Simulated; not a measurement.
The numbers below are computed, except where a source is named.
The americium ion Am74+, configuration [Ar] 3d3 (the NIST ground configuration). Code: a radial shooting solver on a logarithmic mesh with Libxc functionals. Model: scalar-relativistic Kohn-Sham, PBEsol, spin-polarised, spherical densities, finite nucleus; open shells are filled with parallel spins first (spin-orbit coupling, left out, can overturn this in heavy ions); Fermi nuclear charge, rms radius 5.9048 fm.

Normalised radial functions P(r) = r R(r), r in bohr:

| r | 2p down | 3s up | 3s down |
|---|---|---|---|
| 0.001717 | 0.1055 | 0.8844 | 0.8829 |
| 0.001921 | 0.1258 | 0.9345 | 0.9329 |
| 0.002131 | 0.1481 | 0.9806 | 0.9789 |
| 0.002384 | 0.1765 | 1.0290 | 1.0272 |
| 0.002645 | 0.2076 | 1.0717 | 1.0698 |
| 0.002935 | 0.2440 | 1.1113 | 1.1094 |
| 0.003283 | 0.2900 | 1.1492 | 1.1472 |
| 0.003642 | 0.3401 | 1.1784 | 1.1763 |
| 0.004074 | 0.4032 | 1.2015 | 1.1994 |
| 0.004521 | 0.4716 | 1.2133 | 1.2111 |
| 0.005016 | 0.5507 | 1.2136 | 1.2115 |
| 0.00561 | 0.6494 | 1.1987 | 1.1965 |
| 0.006225 | 0.7550 | 1.1680 | 1.1659 |
| 0.006963 | 0.8856 | 1.1140 | 1.1120 |
| 0.007726 | 1.0239 | 1.0417 | 1.0397 |
| 0.008573 | 1.1800 | 0.9456 | 0.9438 |
| 0.009589 | 1.3689 | 0.8131 | 0.8115 |
| 0.01064 | 1.5644 | 0.6614 | 0.6601 |
| 0.0119 | 1.7967 | 0.4664 | 0.4654 |
| 0.01321 | 2.0316 | 0.2563 | 0.2557 |
| 0.01465 | 2.2832 | 0.0201 | 0.0198 |
| 0.01639 | 2.5694 | -0.2592 | -0.2590 |
| 0.01819 | 2.8444 | -0.5352 | -0.5345 |
| 0.02018 | 3.1218 | -0.8184 | -0.8172 |
| 0.02257 | 3.4141 | -1.1181 | -1.1163 |
| 0.02504 | 3.6690 | -1.3761 | -1.3738 |
| 0.02801 | 3.9119 | -1.6119 | -1.6091 |
| 0.03108 | 4.0946 | -1.7714 | -1.7682 |
| 0.03449 | 4.2227 | -1.8531 | -1.8496 |
| 0.03858 | 4.2851 | -1.8320 | -1.8283 |
| 0.0428 | 4.2617 | -1.6943 | -1.6906 |
| 0.04788 | 4.1407 | -1.4070 | -1.4035 |
| 0.05312 | 3.9373 | -1.0100 | -1.0069 |
| 0.05895 | 3.6505 | -0.4981 | -0.4956 |
| 0.06593 | 3.2611 | 0.1546 | 0.1561 |
| 0.07316 | 2.8435 | 0.8155 | 0.8159 |
| 0.08183 | 2.3603 | 1.5293 | 1.5284 |
| 0.0908 | 1.9082 | 2.1349 | 2.1329 |
| 0.1007 | 1.4785 | 2.6281 | 2.6256 |
| 0.1127 | 1.0656 | 2.9796 | 2.9771 |
| 0.125 | 0.7446 | 3.1070 | 3.1053 |
| 0.1399 | 0.4742 | 3.0231 | 3.0226 |
| 0.1552 | 0.2916 | 2.7619 | 2.7626 |
| 0.1722 | 0.1668 | 2.3692 | 2.3712 |
| 0.1926 | 0.0836 | 1.8670 | 1.8699 |
| 0.2137 | 0.0402 | 1.3928 | 1.3962 |
| 0.239 | 0.0163 | 0.9351 | 0.9384 |
| 0.2652 | 0.0063 | 0.5942 | 0.5970 |
| 0.2943 | 0.0022 | 0.3459 | 0.3480 |
| 0.3292 | 0.0006 | 0.1735 | 0.1747 |
| 0.3653 | 0.0001 | 0.0818 | 0.0826 |
| 0.4086 | 0.0000 | 0.0320 | 0.0323 |
| 0.4533 | 0.0000 | 0.0117 | 0.0118 |

2p down: eigenvalue -25469 eV, 0 radial nodes, <r> = 0.0509 bohr, 90 % of the charge inside 0.0832 bohr. 3s up: eigenvalue -11405.1 eV, 2 radial nodes at r = 0.0148, 0.0643 bohr, <r> = 0.135 bohr, 90 % of the charge inside 0.197 bohr. 3s down: eigenvalue -11378.8 eV, 2 radial nodes at r = 0.0148, 0.0643 bohr, <r> = 0.135 bohr, 90 % of the charge inside 0.197 bohr.

Cost: the calculation behind this needed 0.12 s on one thread (processor not recorded).
